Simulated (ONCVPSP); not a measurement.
**Building the ONCV potential for polonium (Po) (PBE, scalar-relativistic).**

ONCVPSP 4.0.1 input, shortened (lines: element, Z, core and valence counts, functional; n l f; lmax; l rc ep ncon nbas qcut; lloc lpopt rc5 dvloc0; l nproj debl; icmod fcfact rcfact), PBE, scalar-relativistic:

```
  Po 84.00   13    2        4      upf
    1    0    2.00
    2    0    2.00
    2    1    6.00
    3    0    2.00
    3    1    6.00
    3    2   10.00
    4    0    2.00
    4    1    6.00
    4    2   10.00
    4    3   14.00
    5    0    2.00
    5    1    6.00
    5    2   10.00
    6    0    2.00
    6    1    4.00
    1
    0    1.60    0.00    4    9    3.60
    1    1.90    0.00    4    7    3.50
    4    3    1.40    0.00
    0    2    0.60
    1    2    0.70
    3    4.50    1.50
```

In the s channel the program set the typed energies aside and used -0.622, 0.250 Ha.

Poles of the logarithmic derivatives, all-electron (AE) and pseudo (PS). s: poles at 4.2 (AE) and 4.4 (PS) Ha. p: poles at 3.2 (AE) and 1.2, 3.9 (PS) Ha. Test radii: s 1.62, p 1.93 bohr.

- Cutoffs needed: 15 Ha and 86 Ha (the cutoffs (Ha) at which the residual kinetic energy of the hardest occupied pseudo-wave falls to 1 and 0.1 mHa per electron)
- Ghost test: ghosts flagged at negative energy: s at -83.9 eV; GHOST(+) flagged for p at 33.7 eV; a true bound ghost makes a file unfit for plane-wave use
- Configuration tests: 2 of 4 tests not solved or not reliable
- rms error of d²Exc/dni dnj: 8.00 mHa without and 1.91 mHa with the model core

The ONCVPSP run behind this took 4.7 s (wall time) on one thread (processor not recorded). Launch command: `oncvpsp.x < Po.dat > Po.out`.
